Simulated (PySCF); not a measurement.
This PySCF input asks for the NMR shieldings of `C[Se]CC(B(F)F)=C(C)C`, C$_{6}$H$_{11}$BF$_{2}$Se; the geometry comes from GFN2-xTB.

```python
import basis_set_exchange as bse
import numpy as np
from pyscf import gto, dft
from pyscf.prop import nmr

atoms = """
C     2.960588    0.162388    0.830818
Se    2.040376   -1.434166    0.202915
C     0.830374   -0.536810   -1.099042
C    -0.181503    0.336791   -0.417290
B     0.188384    1.837798   -0.370655
F     1.248432    2.301752   -1.021671
F    -0.444666    2.793972    0.293653
C    -1.290856   -0.223244    0.122108
C    -1.526288   -1.699390    0.062024
C    -2.369757    0.542789    0.810901
H     2.244249    0.822655    1.314617
H     3.426925    0.660635   -0.014915
H     3.717258   -0.155212    1.542300
H     0.374310   -1.345277   -1.669376
H     1.486439    0.041007   -1.749228
H    -1.720017   -2.011783   -0.964776
H    -0.646930   -2.245107    0.408005
H    -2.379061   -1.981800    0.673063
H    -2.403127    0.248858    1.860408
H    -3.333366    0.286147    0.370731
H    -2.230682    1.614939    0.755981
"""
names = dict.fromkeys(["C", "Se", "B", "F", "H"], "pcSseg-1")
basis = {el: gto.basis.parse(bse.get_basis(n, elements=[el], fmt="nwchem")) for el, n in names.items()}
mol = gto.M(atom=atoms, basis=basis, charge=0, verbose=0)
mf = dft.RKS(mol, xc="PBE0")
mf.grids.level = 2
mf.grids.alignment = dft.numint.BLKSIZE   # the property module wants whole blocks of grid points
mf.conv_tol = 1e-9
mf.kernel()

calc = nmr.RKS(mf)   # GIAO
C = mf.mo_coeff
Co = C[:, mf.mo_occ > 0]
resp = mf.gen_response(singlet=True, hermi=2)
def vind(x):   # induced exchange potential for any number of trial vectors
    d = np.einsum("pi,xij,qj->xpq", C, 2 * x.reshape(-1, C.shape[1], Co.shape[1]), Co, optimize=True)
    return np.einsum("xpq,pi,qj->xij", resp(d - d.transpose(0, 2, 1)), C, Co, optimize=True).ravel()
mo1, _ = nmr.rhf.solve_mo1(calc, with_cphf=vind)
sigma = calc.kernel(mo1)
for i, s in enumerate(sigma):   # ppm
    print("%2d %-2s %9.2f" % (i, mol.atom_pure_symbol(i), np.trace(s) / 3))
```

Q: What are the results?

A: 
```
 0 C     171.86
 1 Se   1555.46
 2 C     151.73
 3 C      59.88
 4 B      76.34
 5 F     254.34
 6 F     260.69
 7 C       5.36
 8 C     161.24
 9 C     157.51
10 H      29.68
11 H      29.38
12 H      30.02
13 H      29.01
14 H      28.05
15 H      29.73
16 H      28.74
17 H      29.94
18 H      29.65
19 H      29.78
20 H      28.56
```

These numbers come from an equivalent density-fitted implementation of the same equations, which agrees with the script to about 0.01 ppm for H and up to a few tenths of a ppm for heavy atoms, so last digits may differ.

Relativistic effects, spin–orbit coupling among them, are left out; they matter for Se and for the light atoms bonded to it.

Size and cost of the density-fitted run: 249 basis functions, 75 s wall time on 1 thread of an Arm Neoverse V1, shared host; peak memory 1.2 GiB.
